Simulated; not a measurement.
All-electron atom: U2+ in [Rn] 5f2.5 6d1.5 (fractional occupations, a model configuration).

Calculated with a radial shooting solver on a logarithmic mesh with Libxc functionals: Dirac Kohn-Sham, PBE, spin-unpolarised, spherical densities, finite nucleus; open shells fill j = l - 1/2 first; Fermi nuclear charge, rms radius 5.8571 fm.

Energy parts (eV):
total: -763665.57
kinetic: 933766.16
electron-nucleus: -1968040.74
Hartree: 283615.16
exchange-correlation: -13006.15

Orbitals (lengths in bohr, moments of r in powers of bohr; r(max) is where P^2 peaks; r(90%) holds 90 % of the orbital's charge):
[
 {"orbital": "1s1/2", "occ.": "2", "eigenvalue (eV)": "-115660.2", "<1/r>": "122.4", "r(90%)": "0.0253", "<r^2>": "0.0002621", "r(max)": "0.008131"},
 {"orbital": "2s1/2", "occ.": "2", "eigenvalue (eV)": "-21614.81", "<1/r>": "30.96", "r(90%)": "0.0895", "<r^2>": "0.003861", "r(max)": "0.04858"},
 {"orbital": "2p1/2", "occ.": "2", "eigenvalue (eV)": "-20865.62", "<1/r>": "30.95", "r(90%)": "0.0775", "<r^2>": "0.002657", "r(max)": "0.03464"},
 {"orbital": "2p3/2", "occ.": "4", "eigenvalue (eV)": "-17038.97", "<1/r>": "22.79", "r(90%)": "0.0910", "<r^2>": "0.003822", "r(max)": "0.04357"},
 {"orbital": "3s1/2", "occ.": "2", "eigenvalue (eV)": "-5467.477", "<1/r>": "11.27", "r(90%)": "0.217", "<r^2>": "0.02497", "r(max)": "0.1371"},
 {"orbital": "3p1/2", "occ.": "2", "eigenvalue (eV)": "-5121.714", "<1/r>": "11.19", "r(90%)": "0.209", "<r^2>": "0.02241", "r(max)": "0.1268"},
 {"orbital": "3p3/2", "occ.": "4", "eigenvalue (eV)": "-4240.108", "<1/r>": "9.030", "r(90%)": "0.235", "<r^2>": "0.02853", "r(max)": "0.1446"},
 {"orbital": "3d3/2", "occ.": "4", "eigenvalue (eV)": "-3684.049", "<1/r>": "8.933", "r(90%)": "0.210", "<r^2>": "0.02141", "r(max)": "0.1112"},
 {"orbital": "3d5/2", "occ.": "6", "eigenvalue (eV)": "-3505.114", "<1/r>": "8.498", "r(90%)": "0.217", "<r^2>": "0.02304", "r(max)": "0.1159"},
 {"orbital": "4s1/2", "occ.": "2", "eigenvalue (eV)": "-1404.011", "<1/r>": "4.831", "r(90%)": "0.459", "<r^2>": "0.1158", "r(max)": "0.3051"},
 {"orbital": "4p1/2", "occ.": "2", "eigenvalue (eV)": "-1247.229", "<1/r>": "4.724", "r(90%)": "0.462", "<r^2>": "0.1155", "r(max)": "0.3009"},
 {"orbital": "4p3/2", "occ.": "4", "eigenvalue (eV)": "-1017.406", "<1/r>": "3.983", "r(90%)": "0.513", "<r^2>": "0.1430", "r(max)": "0.3354"},
 {"orbital": "4d3/2", "occ.": "4", "eigenvalue (eV)": "-765.4388", "<1/r>": "3.803", "r(90%)": "0.521", "<r^2>": "0.1425", "r(max)": "0.3232"},
 {"orbital": "4d5/2", "occ.": "6", "eigenvalue (eV)": "-723.1521", "<1/r>": "3.650", "r(90%)": "0.536", "<r^2>": "0.1513", "r(max)": "0.3331"},
 {"orbital": "4f5/2", "occ.": "6", "eigenvalue (eV)": "-392.1274", "<1/r>": "3.382", "r(90%)": "0.546", "<r^2>": "0.1452", "r(max)": "0.2835"},
 {"orbital": "4f7/2", "occ.": "8", "eigenvalue (eV)": "-381.1123", "<1/r>": "3.325", "r(90%)": "0.554", "<r^2>": "0.1496", "r(max)": "0.2878"},
 {"orbital": "5s1/2", "occ.": "2", "eigenvalue (eV)": "-323.2122", "<1/r>": "2.142", "r(90%)": "0.943", "<r^2>": "0.4990", "r(max)": "0.6346"},
 {"orbital": "5p1/2", "occ.": "2", "eigenvalue (eV)": "-262.2259", "<1/r>": "2.031", "r(90%)": "0.989", "<r^2>": "0.5422", "r(max)": "0.6529"},
 {"orbital": "5p3/2", "occ.": "4", "eigenvalue (eV)": "-207.8896", "<1/r>": "1.758", "r(90%)": "1.10", "<r^2>": "0.6716", "r(max)": "0.7246"},
 {"orbital": "5d3/2", "occ.": "4", "eigenvalue (eV)": "-118.1024", "<1/r>": "1.535", "r(90%)": "1.26", "<r^2>": "0.8537", "r(max)": "0.7836"},
 {"orbital": "5d5/2", "occ.": "6", "eigenvalue (eV)": "-110.0233", "<1/r>": "1.479", "r(90%)": "1.30", "<r^2>": "0.9096", "r(max)": "0.8071"},
 {"orbital": "6s1/2", "occ.": "2", "eigenvalue (eV)": "-61.7230", "<1/r>": "0.9072", "r(90%)": "2.08", "<r^2>": "2.408", "r(max)": "1.350"},
 {"orbital": "6p1/2", "occ.": "2", "eigenvalue (eV)": "-43.9545", "<1/r>": "0.8052", "r(90%)": "2.35", "<r^2>": "3.003", "r(max)": "1.472"},
 {"orbital": "6p3/2", "occ.": "4", "eigenvalue (eV)": "-34.8563", "<1/r>": "0.6932", "r(90%)": "2.67", "<r^2>": "3.880", "r(max)": "1.662"},
 {"orbital": "5f5/2", "occ.": "2.5", "eigenvalue (eV)": "-17.9419", "<1/r>": "0.9477", "r(90%)": "2.26", "<r^2>": "2.419", "r(max)": "1.046"},
 {"orbital": "5f7/2", "occ.": "0", "eigenvalue (eV)": "-17.0610", "<1/r>": "0.9236", "r(90%)": "2.33", "<r^2>": "2.558", "r(max)": "1.066"},
 {"orbital": "6d3/2", "occ.": "1.5", "eigenvalue (eV)": "-15.0326", "<1/r>": "0.4791", "r(90%)": "3.96", "<r^2>": "8.031", "r(max)": "2.208"},
 {"orbital": "6d5/2", "occ.": "0", "eigenvalue (eV)": "-14.3158", "<1/r>": "0.4592", "r(90%)": "4.12", "<r^2>": "8.681", "r(max)": "2.296"}
]

The highest occupied level is 6d3/2 at -15.033 eV. The configuration is held as typed, so some empty levels lie below it. Summed over all electrons, <r^2> = 63.12 bohr^2, which gives a Langevin (diamagnetic) susceptibility term of -50 x 10^-6 cm^3/mol. The electron density at the nucleus is 6.135e+06 e/bohr^3.

The run behind this needed 0.19 s of wall time on one thread (processor not recorded).
